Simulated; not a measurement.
Q: Isoelectronic series with 15 electrons, each ion in its NIST ground configuration. Calculated with a radial shooting solver on a logarithmic mesh with Libxc functionals: scalar-relativistic Kohn-Sham, PBE, spin-polarised, spherical densities, finite nucleus; open shells are filled with parallel spins first (spin-orbit coupling, left out, can overturn this in heavy ions); Fermi nuclear charge, rms radius of each element as measured or else 0.836 A^(1/3) + 0.57 fm. Total energies (hartree) and orbital eigenvalues (eV) (* marks an orbital that is empty in some or all of the ions):

ion,configuration,E (hartree),3p down*,3p up,3s down,3s up,2p down
P,[Ne] 3s2 3p3,-341.97064,-3.7239,-6.2828,-12.0790,-14.8017,-123.7755
Ca5+,[Ne] 3s2 3p3,-672.22765,-92.6050,-98.3379,-113.0227,-118.9591,-415.6423
Mn10+,[Ne] 3s2 3p3,-1119.40793,-261.4233,-270.0205,-294.5937,-303.3856,-883.6739
Zn15+,[Ne] 3s2 3p3,-1684.95395,-507.7743,-519.1790,-555.0093,-566.5746,-1525.615
Br20+,[Ne] 3s2 3p3,-2370.95476,-831.6892,-845.8902,-895.0793,-909.3994,-2342.324
Zr25+,[Ne] 3s2 3p3,-3180.04759,-1233.759,-1250.762,-1316.383,-1333.466,-3335.534
Rh30+,[Ne] 3s2 3p3,-4115.43554,-1714.868,-1734.689,-1821.049,-1840.918,-4507.526
Sn35+,[Ne] 3s2 3p3,-5180.95932,-2276.131,-2298.791,-2411.741,-2434.431,-5861.051
Cs40+,[Ne] 3s2 3p3,-6381.1674,-2918.867,-2944.393,-3091.708,-3117.261,-7399.308
Nd45+,[Ne] 3s2 3p3,-7721.4373,-3644.601,-3673.026,-3864.866,-3893.334,-9125.940
Tb50+,[Ne] 3s2 3p3,-9208.0873,-4455.069,-4486.430,-4735.905,-4767.347,-11045.05
Yb55+,[Ne] 3s2 3p3,-10848.5352,-5352.223,-5386.564,-5710.433,-5744.914,-13161.20
Re60+,[Ne] 3s2 3p3,-12651.7739,-6338.238,-6375.609,-6795.278,-6832.868,-15479.45
Hg65+,[Ne] 3s2 3p3,-14628.2484,-7415.537,-7455.994,-7998.580,-8039.354,-18005.37
At70+,[Ne] 3s2 3p3,-16790.6660,-8586.796,-8630.403,-9330.314,-9374.352,-20745.06
Th75+,[Ne] 3s2 3p3,-19153.7116,-9854.978,-9901.809,-10802.38,-10849.76,-23705.23
Am80+,[Ne] 3s2 3p3,-21736.7257,-11223.32,-11273.46,-12430.20,-12480.99,-26893.09
Fm85+,[Ne] 3s2 3p3,-24563.6768,-12695.38,-12748.92,-14233.16,-14287.42,-30316.50
Ds95+,[Ne] 3s2 3p3,-31068.8235,-15966.75,-16027.45,-18464.92,-18526.21,-37905.16

Estimate the row of Db90+ ([Ne] 3s2 3p3).

A: E (hartree) -27662.0782; 3p down* -14275.09; 3p up -14332.15; 3s down -16234.48; 3s up -16292.26; 2p down -33984.11.

Cost: 20 timed runs behind this took 0.09 to 0.11 s of wall time each (median 0.1 s), on one thread (processor not recorded).
